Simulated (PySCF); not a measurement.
**Electric field gradients and quadrupole coupling constants**

Species: 2-ethylthiophene, C₆H₈S.
Cartesian coordinates in Å at the PBE0-D3(BJ)/def2-SVP level; atoms count from 1:
```
atom  x, y, z in Å
C1    -2.1993    0.4690    0.1647
C2    -1.1872   -0.4980   -0.4441
C3     0.2375   -0.1232   -0.1828
C4     1.1369   -0.7162    0.6679
C5     2.4027   -0.0636    0.6989
C6     2.4493    1.0240   -0.1304
S7     0.9560    1.2531   -0.9498
H8    -3.2304    0.1480   -0.0481
H9    -2.0702    1.4845   -0.2403
H10   -2.0757    0.5300    1.2564
H11   -1.3592   -0.5768   -1.5311
H12   -1.3432   -1.5098   -0.0374
H13    0.8910   -1.6033    1.2546
H14    3.2461   -0.3891    1.3095
H15    3.2832    1.7012   -0.3100
```

Field gradients from the PBE0/pcSseg-1 density (PySCF, non-relativistic), principal values in atomic units, ordered |Vxx| ≤ |Vyy| ≤ |Vzz|:

| atom | Vxx | Vyy | Vzz |
| --- | --- | --- | --- |
| S7 | -0.3874 | -1.4306 | 1.8179 |

Q: Find the asymmetry η = (Vxx − Vyy)/Vzz and the couplings χ = eQV/h (234.96 MHz × Q in barn × V in au), with Q(33S) = −0.0678 b.

A: 
```tsv
atom	environment	nucleus	η	χzz (MHz)	χxx (MHz)	χyy (MHz)
S7	thiophene-type sulfur	33S	0.57	-28.96	6.17	22.79
```

Q: What is Vzz at S7 in SI units (1 au = 9.71736 × 10²¹ V/m²)?

A: 1.8179 au = 17.665 × 10²¹ V/m².

Q: What couplings would deuterons (Q(2H) = 0.00286 b) have in place of the hydrogens, at this geometry?

A: 
```json
{"atom": "H8", "bonded to": "C1", "bond length (Å)": "1.101", "Vzz (au)": "0.2923", "η": "0.03", "χzz (kHz)": "196"}
{"atom": "H9", "bonded to": "C1", "bond length (Å)": "1.101", "Vzz (au)": "0.2896", "η": "0.04", "χzz (kHz)": "195"}
{"atom": "H10", "bonded to": "C1", "bond length (Å)": "1.100", "Vzz (au)": "0.2910", "η": "0.03", "χzz (kHz)": "196"}
{"atom": "H11", "bonded to": "C2", "bond length (Å)": "1.103", "Vzz (au)": "0.2826", "η": "0.02", "χzz (kHz)": "190"}
{"atom": "H12", "bonded to": "C2", "bond length (Å)": "1.102", "Vzz (au)": "0.2859", "η": "0.03", "χzz (kHz)": "192"}
{"atom": "H13", "bonded to": "C4", "bond length (Å)": "1.092", "Vzz (au)": "0.3097", "η": "0.08", "χzz (kHz)": "208"}
{"atom": "H14", "bonded to": "C5", "bond length (Å)": "1.091", "Vzz (au)": "0.3108", "η": "0.07", "χzz (kHz)": "209"}
{"atom": "H15", "bonded to": "C6", "bond length (Å)": "1.089", "Vzz (au)": "0.3144", "η": "0.10", "χzz (kHz)": "211"}
```

Geometry: PBE0-D3(BJ)/def2-SVP, one conformer, isolated molecule. With so small a basis the couplings can be 20 % off.

These values come from a run that also computed NMR shieldings. The run took 19 s wall on one thread of an Arm Neoverse V1 (shared host).
